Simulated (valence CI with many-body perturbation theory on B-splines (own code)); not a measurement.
Values are calculated unless marked as measured or tabulated.
**Lv LII: magnetic and hyperfine properties of the levels**

Method: relativistic CI+MBPT: five valence electrons over a frozen Dirac-Fock core [Kr] 4d10 4f14, radial functions for each j: 11 s, 11 p, 10 d, 8 f, 5 g, 2 h, with the one-electron correlation potential Σ1 (screened to all orders), the two-electron term Σ2, the three-electron term Σ3, Breit, model QED; selected single and double excitations, second order for the rest, scaled by the run's own slope (own B-spline code, finite nucleus).

The last digits are not significant, and no measured levels were compared; by estimate large intervals hold to a few tenths of a per cent, small ones and those within an open d or f shell to about a per cent. The list stops below the first excitations out of the core. The start configuration was taken from a lighter ion of the sequence.

A/g_I is the dipole constant over the nuclear g factor μ/I (μ in nuclear magnetons, uniformly magnetised nucleus), B/Q the quadrupole constant per barn. Both hold the static response of the core; the bare values leave it out. Large factors of s and p1/2 electrons are usually good to 5 to 10 %; those of open d and f shells near neutrality can be off by tens of per cent, and small factors of p3/2, d and f electrons come from cancelling terms and can be off by a factor of two or in sign, in half-filled shells by more. B is blank for J = 1/2, where it vanishes, and for nearly pure S terms. Energies count from the lowest level.

Levels are named by their leading jj configuration (3d3/2^4 stands for four electrons in 3d with j = 3/2), which in mixed levels can hold well under half, so a name can repeat and another be missing.

```
                     Level  E (eV)      g  A/g_I (MHz)  A/g_I bare  B/Q (MHz/b)  B/Q bare
(5s^2 5p1/2^2 5p3/2) J=3/2    0.00  1.335        90000       84100       241000    231000
(5s^2 5p1/2^2 5d3/2) J=3/2  183.45  0.790        51400       47900        46700     42700
(5s^2 5p1/2^2 5d5/2) J=5/2  245.45  1.198        15400       14600        31200     26900
(5s^2 5p1/2 5p3/2^2) J=3/2  337.83  1.462      -658000     -640000        13300     12900
(5s^2 5p1/2 5p3/2^2) J=5/2  342.24  1.194       838000      809000          745       786
(5s^2 5p1/2 5p3/2^2) J=1/2  348.85  0.657      3830000     3710000
```

Run time: the calculation behind this needed 99 s of wall time on one thread of Arm Neoverse V1. The host was shared, so the time is rough.
